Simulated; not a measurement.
Reactions of `O[SiH2]CS`.

Isolated molecules relaxed with PBE0-D4/def2-TZVP; ΔE leaves out vibrations. CCSD(T)/CBS is the MP2 limit (def2-TZVPP, def2-QZVPP) plus CCSD(T) − MP2 in def2-TZVPP, frozen cores. This one scheme is used for every species. Functionals use def2-TZVPP. B3LYP here is the variant with VWN-RPA as its local correlation; programs differ in this. def2 core potentials past Kr. For Se, Sn outer-core shells are correlated without core-valence functions, which leaves a few kJ/mol of doubt a bond. Scalar relativity is left out up to krypton. Each species was taken in one conformer, which may not be the lowest. Close contacts that the SMILES don't draw, and that count in the energies: S···Al 2.50 Å in `[CH3][AlH][CH2]S`.

```
                                                                         reaction  CCSD(T)/CBS(def2) (kJ/mol)
`O[SiH2]CS` + `[CH3][AlH][SiH2][SeH]` → `O[SiH2][SiH2][SeH]` + `[CH3][AlH][CH2]S`                          -5
              `O[SiH2]CS` + `C[NH][SnH2][OH]` → `C[SiH](O)CS` + `[NH2][SnH2][OH]`                           ?
                 `O[SiH2]CS` + `O[Si](F)(Cl)Cl` → `O[SiH2]O[Si](F)(Cl)Cl` + CH₃SH                           ?
                            `O[SiH2]CS` + `COCC(=O)O` → `COC[SiH2]O` + `O=C(O)CS`                          24
                                       `O[SiH2]CS` + `FBS` → `O[SiH2]SBF` + CH₃SH                         -59
              `O[SiH2]CS` + `O[SiH](F)[SiH2]F` → `F[SiH2]CS` + `O[SiH2][SiH](O)F`                           ?
                                      `O[SiH2]CS` + `OBCF` → `FC[SiH2]CS` + `OBO`                         -25
                            `O[SiH2]CS` + `N[SiH2]CO` → `OC[SiH2][SiH2]O` + `NCS`                         147
                                         `O[SiH2]CS` + `PS` → `O[SiH2]PS` + CH₃SH                         -18
      `O[SiH2]CS` + `C[O][Al]([NH2])[SiH3]` → `[NH2][Al]([SiH3])[SiH2]O` + `COCS`                         213
```

**Question.** Fill in the missing values. (Estimate.)

**Answer.** The program gave: `O[SiH2]CS` + `C[NH][SnH2][OH]` → `C[SiH](O)CS` + `[NH2][SnH2][OH]`: -86.0 kJ/mol; `O[SiH2]CS` + `O[Si](F)(Cl)Cl` → `O[SiH2]O[Si](F)(Cl)Cl` + CH₃SH: -125.4 kJ/mol; `O[SiH2]CS` + `O[SiH](F)[SiH2]F` → `F[SiH2]CS` + `O[SiH2][SiH](O)F`: -1.6 kJ/mol.

Largest T1 diagnostic: 0.014, for `O=C(O)CS`.

Wall times of runs on species here (5 to 13 atoms): PBE0-D4/def2-TZVPP single point (29 runs), 0.35 to 7.5 s each on 2 to 4 threads, plus one NVIDIA H100 GPU for one of the runs; CCSD(T)/def2-QZVPP single point (5 runs), 14 s to 3.1 min each on 2 to 4 threads, plus one NVIDIA H100 GPU for 2 of the runs; PBE0-D4/def2-TZVP relaxation (29 runs), 2.7 s to 3.3 min each on 2 to 4 threads, plus one NVIDIA H100 GPU for one of the runs; PBE0-D4/def2-TZVP vibrational analysis (19 runs), 7.5 s to 4 min each on 2 to 4 threads. They ran on various AMD EPYC, Arm Neoverse and Intel Xeon processors (where recorded). Some hosts and some GPUs were shared with other jobs. The program was a development build.
